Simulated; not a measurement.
Reactions of C$_{2}$H$_{8}$AlGa, SMILES `[CH3][Al]([CH3])[GaH2]`.

Computed with an electronic-structure code on PBE0-D4/def2-TZVP structures; ΔE is electronic, products minus reactants. CBS: MP2 limit from def2 TZ/QZ plus the TZ coupled-cluster correction, frozen cores. This one scheme is used for every species. For Br, Ga outer-core shells are correlated without core-valence functions, which leaves a few kJ/mol of doubt a bond. Scalar relativity is left out up to krypton. One conformer a species, not always the lowest.

Question: Order these by ΔE at CCSD(T)/CBS, lowest first. (Best estimate.)
A. `[CH3][Al]([CH3])[GaH2]` + `FCBCl` → `FC[B](Cl)[GaH2]` + `[CH3][AlH][CH3]`
B. `[CH3][Al]([CH3])[GaH2]` + `BrB1C[SiH2]O1` → `[CH3][Al]([GaH2])[Br]` + `CB1C[SiH2]O1`
C. `[CH3][Al]([CH3])[GaH2]` + `N=C=O` → `[CH3][Al]([CH3])[N]=C=O` + `[GaH3]`
D. `[CH3][Al]([CH3])[GaH2]` + `BCl` → `[CH3][Al]([GaH2])[BH]Cl` + CH₄
E. `[CH3][Al]([CH3])[GaH2]` + `[F][Al]([Cl])[O][SiH3]` → `[CH3][Al]([CH3])[F]` + `[SiH3][O][Al]([Cl])[GaH2]`
F. `[CH3][Al]([CH3])[GaH2]` + `CC(Cl)Br` → `[CH3][Al]([GaH2])[Br]` + `CC(C)Cl`
G. `[CH3][Al]([CH3])[GaH2]` + `[CH3][Al-]1([Cl])[O]C=CC=[O+]1` → `[CH3][Al-]1([CH3])[O]C=CC=[O+]1` + `[CH3][Al]([Cl])[GaH2]`

Answer: F (-2.18 eV), C (-1.39 eV), B (-1.11 eV), E (-0.34 eV), G (+0.02 eV), D (+0.17 eV), A (+0.26 eV).

Largest T1 diagnostic: 0.018, for `N=C=O`.

Wall-clock times of runs on species here: PBE0-D4/def2-TZVP vibrational analysis (20 runs), 1.7 s to 5.1 min each. They ran on 2 to 4 threads of various AMD EPYC, Arm Neoverse and Intel Xeon processors (where recorded), plus one NVIDIA H100 GPU for 3 of the runs. Some shared hosts and GPUs; development build.
